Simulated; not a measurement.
Pm5+, 56 electrons, occupied as [Kr] 4d10 4f3 5s2 5p5. Method: scalar-relativistic Kohn-Sham, LDA (Slater exchange, Perdew-Wang correlation), spin-polarised, spherical densities, finite nucleus; open shells are filled with parallel spins first (spin-orbit coupling, left out, can overturn this in heavy ions); Fermi nuclear charge, rms radius 4.962 fm; computed with a radial shooting solver on a logarithmic mesh with Libxc functionals.

X-ray form factor f0, the Fourier transform of the density (f0(0) = 56):

sin(theta)/lambda (1/angstrom)  f0 (electrons)
0.05                                    55.460
0.1                                     53.921
0.15                                    51.605
0.2                                     48.804
0.25                                    45.808
0.3                                     42.846
0.4                                     37.515
0.5                                     33.140
0.6                                     29.526
0.8                                     23.865
1                                       19.909
1.25                                    16.736
1.5                                     14.513
2                                       10.750

Run time: the calculation behind this took 0.23 s of wall time on one thread (processor not recorded).
